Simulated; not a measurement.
Valence configurations of Cn (all share [Rn]). All-electron calculation, scalar-relativistic Kohn-Sham, PBE, spin-unpolarised, spherical densities, finite nucleus; Fermi nuclear charge, rms radius 6.07 fm (estimated from 0.836 A^(1/3) + 0.57 fm). Program: a radial shooting solver on a logarithmic mesh with Libxc functionals. Energies are relative to 5f14 6d10 7s2; eigenvalues in eV.

\begin{tabular}{lrrrrr}
valence & E (eV) & e(5f) & e(6d) & e(7p) & e(7s) \\ \hline
5f14 6d10 7s2 & 0.000 & -72.549 & -8.090 & - & -9.266 \\
5f14 6d9.5 7s2 7p0.5 & 3.901 & -74.934 & -10.006 & -1.602 & -10.691 \\
5f14 6d10 7s1.5 7p0.5 & 4.304 & -74.006 & -9.454 & -1.540 & -10.395 \\
5f14 6d10 7s1 7p1 & 8.842 & -75.287 & -10.628 & -2.047 & -11.340 \\
5f14 6d10 7p2 & 18.502 & -77.589 & -12.689 & -2.934 & - \\
5f14 6d8 7s2 7p2 & 19.093 & -81.541 & -14.998 & -3.203 & -14.144 \\
5f13 6d10 7s2 7p1 & 76.669 & -83.743 & -12.788 & -2.166 & -12.161 \\
5f13 6d10 7p3 & 98.096 & -88.290 & -16.826 & -3.864 & - \\
\end{tabular}

A standard periodic table (an extrapolation for this element) lists [Rn] 5f14 6d10 7s2 as the ground configuration; this level of theory agrees among the configurations tried. The energies are those of spherical spin-averaged densities, not of single terms.

Run times: 8 timed runs behind this took 0.25 to 0.26 s of wall time each (median 0.26 s), on one thread (processor not recorded).
